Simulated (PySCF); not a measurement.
The same groups moved round the core (propene hydroxy+silyl). All species are isolated molecules in the gas phase. One relaxed conformer stands for each flexible species; it need not be the lowest. Strings in code marks are SMILES. Quantity: electronic energy of isomers of C3H8OSi relative to `C/C(O)=C/[SiH3]` (C–C–O–H torsion 180°). Level 1: PBE-D3(BJ)/def2-TZVP // PBE0-D3(BJ)/def2-TZVP (PySCF). Level 2: PBE0-D3(BJ)/def2-TZVP (PySCF).

| case | level 1 (kcal/mol) | level 2 (kcal/mol) |
|---|---|---|
| `C/C([SiH3])=C\O` (C–C–O–H torsion 180°) | 2.9 | 3.2 |
| `C/C=C(\O)[SiH3]` (Si–C–O–H torsion 180°) | 5.0 | 5.6 |
| `C/C=C(/O)[SiH3]` (Si–C–O–H torsion 180°) | 6.9 | 7.5 |
| `OC/C=C/[SiH3]` (H–O–C–C torsion 58°, O–C–C–C torsion -126°) | 11.6 | 11.4 |
| `OC/C=C\[SiH3]` (H–O–C–C torsion 73°, O–C–C–C torsion 8°) | 11.9 | withheld |
| `C=C[C@@H](O)[SiH3]` (C–C–C–Si torsion 120°, Si–C–O–H torsion -66°) | 15.2 | 15.6 |

### Question
Fit level 2 = a + b·x to the 5 complete rows by least squares, with x = level 1 in kcal/mol. Give a, b and the rms residual, and predict the withheld value.

### Answer
Means of the 5 rows: x̄ = 8.32, ȳ = 8.66 kcal/mol. Σ(x − x̄)² = 100.51 and Σ(x − x̄)(y − ȳ) = 98.134, so b = 0.976 and a = ȳ − b·x̄ = 0.54 kcal/mol. The rms residual is 0.27 kcal/mol. At x = 11.9 the line gives 12.2 kcal/mol. The run for `OC/C=C\[SiH3]` (H–O–C–C torsion 73°, O–C–C–C torsion 8°) gave 11.7 kcal/mol, so the line is off by 0.5 kcal/mol, within twice the rms residual.

Codes: PySCF.
